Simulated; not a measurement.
All-electron atom: Cn in [Rn] 5f14 6d8 7s2 6f2 (a chosen configuration; the ground configuration is not known). All-electron calculation, Dirac Kohn-Sham, PBE, spin-unpolarised, spherical densities, finite nucleus; open shells fill j = l - 1/2 first; Fermi nuclear charge, rms radius 6.07 fm (estimated from 0.836 A^(1/3) + 0.57 fm). Program: a radial shooting solver on a logarithmic mesh with Libxc functionals.

Normalised radial functions P(r) = r R(r) (large component), r in bohr:

```
   r/bohr * 5f7/2, o 6p3/2, + 6f7/2 (the largest magnitude, 1.3, reaches the edge; | marks zero, & curves that meet)
 0.001558                             &
 0.002233                             &
 0.003176                             &
 0.004552                             &o
 0.006524                             &o
 0.009277                             & o
   0.0133                             &  o
  0.01891                             &    o
   0.0271                             &    o
  0.03884                             +* o
  0.05523                           o +  *
  0.07917                       o     +     *
   0.1126                         o   +          *
   0.1613                             +    o          *
   0.2313                             +       o  *
   0.3288                         &   +
   0.4713       *         o           +
   0.6702  *                          +  o
   0.9606           *                 +                    o
    1.377                      *      |+                  o
    1.958                           * |+       o
    2.806                             * &
     3.99                             &  +
    5.719                             &    +
    8.197                             &      +
    11.66                             &     +
    16.71                             &  +
    23.75                             &+
    34.05                             &
```

5f7/2: eigenvalue -86.273 eV, 1 radial node at r = 0.304 bohr, <r> = 0.719 bohr, 90 % of the charge inside 1.08 bohr. 6p3/2: eigenvalue -69.384 eV, 4 radial nodes at r = 0.0486, 0.135, 0.300, 0.642 bohr, <r> = 1.22 bohr, 90 % of the charge inside 1.74 bohr. 6f7/2 (empty): eigenvalue -0.594 eV, 2 radial nodes at r = 0.298, 0.939 bohr, <r> = 10.3 bohr, 90 % of the charge inside 15.4 bohr.

The run behind this took 0.24 s (wall time) on one thread (processor not recorded).
